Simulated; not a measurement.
Results of a calculation; reference values are marked as such.
Exchange energies: the exact (Fock) value of the Kohn-Sham orbitals and density-functional approximations, in hartree. Species: Cu [Ar] 3d10 4s1; Sr+ [Kr] 5s1; Fr [Rn] 7s1. Code: a radial shooting solver on a logarithmic mesh with Libxc functionals. Model: non-relativistic Kohn-Sham, r2SCAN, spin-polarised, spherical densities, point nucleus; meta-GGA in the generalised Kohn-Sham scheme. Every spin shell is full or empty, so the densities are truly spherical. Functionals are evaluated on that one density, not self-consistently.

functional,Cu,Sr+,Fr
exact,-65.6179,-101.810,-394.372
LDA,-61.908,-96.258,-379.72
B88,-65.957,-101.84,-394.41
revPBE,-65.784,-101.54,-393.15
PW91,-65.924,-101.80,-394.34
PW86,-66.041,-101.79,-392.54
OPTX,-66.329,-102.73,-401.98
AM05,-62.267,-96.691,-380.43
SOGGA,-64.096,-99.239,-387.29
B86b,-65.975,-101.84,-394.15
G96,-66.097,-102.12,-396.02
revTPSS,-65.413,-100.95,-390.65
SCAN,-65.990,-102.04,-394.40
r2SCAN,-65.829,-101.77,-393.46
MS2,-65.656,-101.33,-391.57

Run times: 3 timed runs behind this needed 0.31 to 0.48 s of wall time each, on one thread (processor not recorded).
